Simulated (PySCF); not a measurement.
Precursor series Zn NH2-N(CH3)2. Isolated molecules, 0 K electronic values unless said otherwise. One relaxed conformer stands for each flexible species; it need not be the lowest.

The HOMO–LUMO gap from two functionals at the same geometries (PBE-D3(BJ)/def2-SVP), both in PySCF: PBE-D3(BJ)/def2-TZVP and TPSSh-D3(BJ)/def2-TZVP. 

```json
[
 {"species": "0 of 2 NH2 replaced by N(CH3)2 ([Zn(NH2)2])", "PBE-D3(BJ)/def2-TZVP (eV)": "4.31", "TPSSh-D3(BJ)/def2-TZVP (eV)": "5.35"},
 {"species": "1 of 2 NH2 replaced by N(CH3)2 ([Zn(NH2)(N(CH3)2)])", "PBE-D3(BJ)/def2-TZVP (eV)": "3.28", "TPSSh-D3(BJ)/def2-TZVP (eV)": "4.32"},
 {"species": "2 of 2 NH2 replaced by N(CH3)2", "PBE-D3(BJ)/def2-TZVP (eV)": "3.40", "TPSSh-D3(BJ)/def2-TZVP (eV)": "4.47"}
]
```

Over these rows, drawn at random from the members with no instability flagged (it was tested for open shells, ions and some series alone), PBE minus TPSSh-D3(BJ): mean -1.05 eV, from -1.07 eV to -1.04 eV.
